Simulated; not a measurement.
`BO[SiH2][GeH3]` + `CC(N)=O` → `BNC(C)=O` + `O[SiH2][GeH3]`  (ligand exchange at a B–O bond)

Program: an electronic-structure code. Geometries: PBE0-D4/def2-TZVP. ΔE: electronic, gas phase. CBS: MP2 limit from def2 TZ/QZ plus the TZ coupled-cluster correction, frozen cores. DFT in def2-TZVPP. For Ge outer-core shells are correlated without core-valence functions, which leaves a few kJ/mol of doubt a bond. Scalar relativity is left out up to krypton. Each species was taken in one conformer, which may not be the lowest.

(1) Is it downhill or uphill in electronic energy at CCSD(T)/CBS, and by how much? (Estimate.)

(2) What do these levels give: PBE-D4, r2SCAN-D4, PBE0-D4, ωB97X-V, B2PLYP, PBE, PBE0, MP2/def2-TZVPP, CCSD/def2-TZVPP, CCSD(T)/def2-TZVPP, SCS-MP2/def2-QZVPP, HF/CBS(def2)? (Best estimate.)

Largest T1 diagnostic among the species: 0.015.

## Answers

(1) The calculation gave: Uphill: ΔE = +22.1 kJ/mol.

(2) Computed: PBE-D4 24.4, r2SCAN-D4 26.3, PBE0-D4 24.2, ωB97X-V 25.3, B2PLYP 25.0, PBE 23.5, PBE0 23.2, MP2/def2-TZVPP 22.4, CCSD/def2-TZVPP 22.0, CCSD(T)/def2-TZVPP 21.6, SCS-MP2/def2-QZVPP 23.2, HF/CBS(def2) 28.4 kJ/mol.

In def2-TZVPP, CCSD(T) changes the Hartree–Fock value by −6.3 kJ/mol (the triples alone add −0.4 kJ/mol) and MP2 changes it by −5.5 kJ/mol.

Wall-clock times of runs on species here (9 to 11 atoms): PBE-D4/def2-TZVPP single point (4 runs), 1.4 to 4.6 s each; PBE0-D4/def2-TZVP vibrational analysis (2 runs), 54 s to 3.3 min each. They ran on 2 to 4 threads of Arm Neoverse V1 or Arm Neoverse V2 (where recorded). Some hosts were shared with other jobs. The program was a development build.
